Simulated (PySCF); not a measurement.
C2H5O2, charge +1. Atoms are numbered in the order given.

```xyz
9

C      0.3963    -1.4717     0.0000
O     -0.6988    -0.4915     0.0000
C     -0.5336     0.7571     0.0000
O      0.5733     1.3902     0.0000
H      0.9899    -1.3448     0.9168
H     -0.1035    -2.4454     0.0000
H      0.9899    -1.3448    -0.9168
H     -1.4421     1.3768     0.0000
H      1.3941     0.8565     0.0000
```
Charge +1, spin multiplicity 1.

Geometry: B3LYP-D3(BJ)/def2-SVP. The isomer is the one that the SMILES or the coordinates give; other isomers of the formula were not compared. One conformer was computed; it need not be the lowest.

Method: PBE/def2-TZVPD (PySCF).

Mulliken values depend strongly on the basis, most of all with diffuse functions as here. ESP charges are fitted to the potential on shells at 1.4 to 2.0 van der Waals radii. Atomic charges (e):

```csv
atom,Mulliken,IAO,ESP fit,meta-Löwdin
C1,-0.65,-0.26,-0.19,-0.17
O2,-0.07,-0.16,-0.16,-0.14
C3,0.33,0.43,0.51,[?]
O4,-0.21,-0.30,-0.33,-0.27
H5,0.36,0.19,0.17,[?]
H6,0.19,0.23,0.22,[?]
H7,0.36,0.19,0.17,[?]
H8,0.32,0.25,0.17,[?]
H9,0.36,0.42,0.44,0.40
```

**Question.** Complete the blanks. (Estimate from the structure and the level; the computed values follow.)

**Answer.** 
- C3, meta-Löwdin: 0.45
- H5, meta-Löwdin: 0.16
- H6, meta-Löwdin: 0.20
- H7, meta-Löwdin: 0.16
- H8, meta-Löwdin: 0.21
